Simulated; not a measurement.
Isolated molecules relaxed with PBE0-D4/def2-TZVP; ΔE leaves out vibrations. CCSD(T)/CBS is the MP2 limit (def2-TZVPP, def2-QZVPP) plus CCSD(T) − MP2 in def2-TZVPP, frozen cores. Functionals use def2-TZVPP. B3LYP here is the variant with VWN-RPA as its local correlation; programs differ in this. Each species was taken in one conformer, which may not be the lowest.

Reaction (formal exchange of groups at the Si–C bond): `C[SiH](F)N[SiH3]` + `C=COCO` → `O[SiH](F)N[SiH3]` + `C=COCC`

```tsv
level	ΔE (kcal/mol)	difference from CCSD(T)/CBS
PBE-D4	-29.6	4.1
r2SCAN-D4	-32.3	1.4
r2SCAN	-32.4	1.3
B3LYP	-32.6	1.1
HF/def2-TZVPP	-35.0	-1.3
MP2/def2-TZVPP	-34.5	-0.8
CCSD/def2-TZVPP	-33.6	0.1
SCS-MP2/def2-QZVPP	-34.9	-1.2
HF/CBS(def2)	-35.3	-1.6
CCSD/CBS(def2)	-34.2	-0.5
CCSD(T)/CBS	-33.7	0
```

Largest T1 diagnostic among the species: 0.012.

From PBE to PBE0 (25 % exact exchange), in def2-TZVPP and without D4, ΔE moves by −1.2 kcal/mol.

CCSD(T)/CBS has its own doubt, a few kJ/mol and more with outer-core shells, so smaller differences from it don't rank the levels.

Wall-clock times of runs on species here (11 to 13 atoms): PBE-D4/def2-TZVPP single point (4 runs), 2.5 to 3.5 s each; CCSD(T)/def2-TZVPP single point (4 runs), 3.1 to 3.6 min each. They ran on 4 threads of various Arm Neoverse processors. The hosts were shared with other jobs. The program was a development build.
